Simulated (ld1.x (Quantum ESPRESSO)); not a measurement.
## Logarithmic derivatives: hydrogen, TM

hydrogen, norm-conserving Troullier–Martins (Kleinman–Bylander form), made with ld1.x (Quantum ESPRESSO) 7.5 (PBEsol, scalar-relativistic). Core none, reference 1s1. Waves: 2p channel at 0.3 Ry: rc 1.10 bohr; 1s (bound): rc 1.35 bohr. Local part: the s channel. Core correction: none.

The phase is arctan(r·u′/u) with u = r·R(r), unwrapped; energies in Ry, scanned from -2 to 5 Ry. A pole is an energy at which the radial function vanishes at the test radius. The pseudo phase is shifted by a multiple of π to meet the all-electron one at the reference energy, and phase errors are pseudo minus all-electron; the curves can meet again beyond the range given. Levels narrower than the energy grid can be missing from the lists of poles.

```json
{"channel": "s", "radius (bohr)": "1.50", "reference energy (Ry)": "-0.47", "poles, all-electron": "1.50", "poles, pseudo": "1.53", "unbroken range about the reference energy with phases within 0.05 rad": "below 4.7", "phase error 1 Ry above the reference energy (rad)": "+0.003"}
{"channel": "p", "radius (bohr)": "1.50", "reference energy (Ry)": "0.30", "poles, all-electron": "none", "poles, pseudo": "none", "unbroken range about the reference energy with phases within 0.05 rad": "the whole range", "phase error 1 Ry above the reference energy (rad)": "-0.001"}
```

Phases in the p channel:

```
E (Ry)  all-electron  pseudo
 -2.00         1.176   1.175
 -1.52         1.143   1.143
 -1.04         1.102   1.102
 -0.56         1.050   1.050
 -0.08         0.980   0.980
  0.40         0.883   0.883
  0.88         0.743   0.743
  1.36         0.530   0.529
  1.84         0.211   0.205
  2.32        -0.207  -0.220
  2.80        -0.612  -0.631
  3.28        -0.910  -0.930
  3.76        -1.108  -1.127
  4.24        -1.240  -1.260
  4.72        -1.333  -1.353
```

Time and hardware: the calculation behind this took 1.4 s of wall time on one thread (processor not recorded).
